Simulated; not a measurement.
Species: Po75+. Configuration: [He] 2s2 2p5. Method: Dirac Kohn-Sham, LDA (Slater exchange, Perdew-Wang correlation), spin-unpolarised, spherical densities, finite nucleus; open shells fill j = l - 1/2 first; Fermi nuclear charge, rms radius 5.5628 fm; computed with a radial shooting solver on a logarithmic mesh with Libxc functionals.

Radial electron density D(r) = 4 pi r^2 rho(r):

r (bohr),D(r) (e/bohr)
0.001731,29.09
0.002148,38.18
0.002645,48.81
0.003283,61.71
0.004074,76.03
0.005016,90.22
0.006225,103.8
0.007726,114.0
0.009513,118.6
0.01181,116.6
0.01465,108.4
0.01804,97.99
0.02239,90.50
0.02757,91.43
0.03421,101.0
0.04246,111.5
0.05228,110.8
0.06489,91.43
0.08053,58.75
0.09915,28.62
0.1231,9.340
0.1527,1.917
0.188,0.2440
0.2334,0.01451
0.2873,0.0004295

D(r) has 2 maxima, at r = 0.00998, 0.0467 bohr, and minima at 0.0245 bohr, inside which lie 2.25 electrons.

Timing: the run behind this took 0.06 s of wall time on one thread (processor not recorded).
